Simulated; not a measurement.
Results at the PBE0-D4/def2-TZVP geometry: HOMO–LUMO gap (PBE0/def2-TZVPP) 6.80 eV; size of the dipole moment (PBE/def2-TZVPP) 0.88 D; size of the dipole moment (B3LYP/def2-TZVPP) 1.02 D.

(1) Which molecule gave them?
A. `C=C[SiH](F)Br`
B. `OC1=NCN1`
C. `F/C(Br)=C\[SiH3]`
D. `B[Si](O)(F)[SiH3]`

Results:

(1) C. The others give `B[Si](O)(F)[SiH3]`: 4.78, 1.01, 0.97; `OC1=NCN1`: 8.01, 1.68, 1.69; `C=C[SiH](F)Br`: 7.26, 2.25, 2.37.

B3LYP here is the variant with VWN-RPA as its local correlation; programs differ in this.

Wall-clock times of runs on species here: PBE0-D4/def2-TZVP vibrational analysis (3 runs), 88 s to 2.6 min each. They ran on 2 to 4 threads of AMD EPYC 7R13 or Arm Neoverse V1 (where recorded), plus one NVIDIA H100 GPU for one of the runs. Some shared hosts and GPUs; development build.
